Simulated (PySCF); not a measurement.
A mixed set of molecules.

All values: PBE0/def2-SVPD (PySCF) at GFN2-xTB geometries, gas phase, one conformer each. Core orbitals are frozen in the response; Δα² is half the sum of the squared differences of the principal polarisabilities.

(1) Rank by dipole moment, lowest first.
A. `N#C[C@H]1C=CCO1`
B. `[O:1]=[CH:2][c:3]1[cH:4][p:5][cH:6][c:7]([SiH3:8])[cH:9]1` with O1–C2–C3–C4 180°
C. `[O:1]=[CH:2][n:3]1[cH:4][cH:5][cH:6][cH:7]1` with O1–C2–N3–C4 180°
D. `[CH:1]#[C:2]/[CH:3]=[CH:4]\[NH:5][CH:6]=[O:7]` with C3–C4–N5–C6 180°, C4–N5–C6–O7 0°
E. `[CH3:1][O:2][C@H:3]1[CH:4]=[C:5]1[C:6]#[N:7]` with C1–O2–C3–C4 -145°

(2) Rank by HOMO–LUMO gap, lowest first.
A. `N#C[C@H]1C=CCO1`
B. `N#CC1=C[C@@H]1OC`
C. `C#C/C=C\NC=O`
D. `O=CN1C=CC=C1`
E. `O=CC1=CP=CC([SiH3])=C1`

## Answers

(1) B (1.89 D), C (2.62 D), D (2.95 D), E (3.10 D), A (4.43 D).

(2) E (5.12 eV), C (5.44 eV), D (5.61 eV), B (5.85 eV), A (7.28 eV).

All values together:

| SMILES | formula | μ (D) | HOMO (eV) | LUMO (eV) | α (Å³) | Δα (Å³) | electrons | α per electron (Å³) |
| --- | --- | --- | --- | --- | --- | --- | --- | --- |
| N#C[C@H]1C=CCO1 | C5H5NO | 4.43 | -7.87 | -0.59 | 9.16 | 3.70 | 50 | 0.183 |
| C#C/C=C\NC=O | C5H5NO | 2.95 | -6.80 | -1.36 | 11.46 | 10.18 | 50 | 0.229 |
| O=Cc1cpcc([SiH3])c1 | C6H7OPSi | 1.89 | -7.61 | -2.48 | 18.67 | 10.86 | 80 | 0.233 |
| CO[C@H]1C=C1C#N | C5H5NO | 3.10 | -7.92 | -2.07 | 9.94 | 5.08 | 50 | 0.199 |
| O=Cn1cccc1 | C5H5NO | 2.62 | -6.92 | -1.32 | 9.97 | 6.52 | 50 | 0.199 |

Conformers: `[CH:1]#[C:2]/[CH:3]=[CH:4]\[NH:5][CH:6]=[O:7]` with C3–C4–N5–C6 180°, C4–N5–C6–O7 0°; `[O:1]=[CH:2][c:3]1[cH:4][p:5][cH:6][c:7]([SiH3:8])[cH:9]1` with O1–C2–C3–C4 180°; `[CH3:1][O:2][C@H:3]1[CH:4]=[C:5]1[C:6]#[N:7]` with C1–O2–C3–C4 -145°; `[O:1]=[CH:2][n:3]1[cH:4][cH:5][cH:6][cH:7]1` with O1–C2–N3–C4 180°.

Run times: 5 timed runs behind this (TDDFT PBE0/def2-SVPD; inputs of 12 to 16 atoms) took 15 to 65 s of wall time each (median 22 s), on one thread of various Arm Neoverse and Intel Xeon processors (where recorded). Some hosts were shared with other jobs, which can slow a run.
